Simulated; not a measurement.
No I, configuration [Rn] 5f14 7s2 (the NIST ground configuration). All-electron calculation, scalar-relativistic Kohn-Sham, PBEsol, spin-unpolarised, spherical densities, finite nucleus; Fermi nuclear charge, rms radius 5.9 fm (estimated from 0.836 A^(1/3) + 0.57 fm); hard spherical wall at 6 bohr. Program: a radial shooting solver on a logarithmic mesh with Libxc functionals.

Unscreened Slater integrals over Kohn-Sham orbitals (cm^-1). Empty in this configuration: 6d.

\begin{tabular}{lr}
integral & value \\ \hline
F0(7s,7s) & 62021 \\
F0(7s,5f) & 76865 \\
G3(7s,5f) & 4125.0 \\
F0(7s,6p) & 74221 \\
G1(7s,6p) & 8624.6 \\
F0(7s,6s) & 76157 \\
G0(7s,6s) & 2776.3 \\
F0(7s,6d) & 65220 \\
G2(7s,6d) & 30514 \\
F0(5f,5f) & 190470 \\
F2(5f,5f) & 92930 \\
F4(5f,5f) & 60356 \\
F6(5f,5f) & 44232 \\
F0(5f,6p) & 144620 \\
F2(5f,6p) & 60914 \\
G2(5f,6p) & 38650 \\
G4(5f,6p) & 28366 \\
F0(5f,6s) & 172900 \\
G3(5f,6s) & 52068 \\
F0(5f,6d) & 89058 \\
F2(5f,6d) & 22763 \\
F4(5f,6d) & 10953 \\
G1(5f,6d) & 12004 \\
G3(5f,6d) & 8584.0 \\
G5(5f,6d) & 6338.8 \\
F0(6p,6p) & 126090 \\
F2(6p,6p) & 68292 \\
F0(6p,6s) & 140490 \\
G1(6p,6s) & 83412 \\
F0(6p,6d) & 85336 \\
F2(6p,6d) & 35333 \\
G1(6p,6d) & 35579 \\
G3(6p,6d) & 21760 \\
F0(6s,6s) & 163610 \\
F0(6s,6d) & 88499 \\
G2(6s,6d) & 13952 \\
F0(6d,6d) & 70367 \\
F2(6d,6d) & 36917 \\
F4(6d,6d) & 24167 \\
\end{tabular}

Cost: the run behind this took 0.18 s of wall time on one thread (processor not recorded).
